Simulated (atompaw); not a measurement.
## Building the PAW (atompaw) potential for Li (Z = 3) (PBEsol, scalar-relativistic).

| Property | Result |
| --- | --- |
| Element | Li |
| Generator | atompaw 4.2.0.5 |
| Type | PAW |
| Functional | PBEsol |
| Relativity | scalar-relativistic |
| Frozen core | none |
| Valence charge | 3 |
| Reference configuration | 1s2 2s0.5 2p0.5 |
| Partial waves | 1s (bound): rc 0.45 bohr; 2s (bound): rc 1.15 bohr; 2p (bound): rc 3.00 bohr; 2p channel at 2.35 Ry: rc 3.00 bohr; 3d channel at 0.1 Ry: rc 3.00 bohr |
| Local potential | troulliermartins scheme with l = 3 at 0 Ry, radius 2.60 bohr |
| Core correction | none |
| Augmentation charge | sinc compensation charge, radius 2.30 bohr; PAW radius 3.00 bohr; waves and projectors: custom rrkj gramschmidtortho |

(1) Is a potential produced?

## Answers

(1) No. atompaw 4.2.0.5 stopped with "atompaw: The overlap operator has at least one negative eigenvalue!": the overlap operator built from these waves and projectors is not positive definite.

The atompaw run behind this lasted 0.28 s of wall time on one thread (processor not recorded). The command was `atompaw < Li.input > Li.log`.
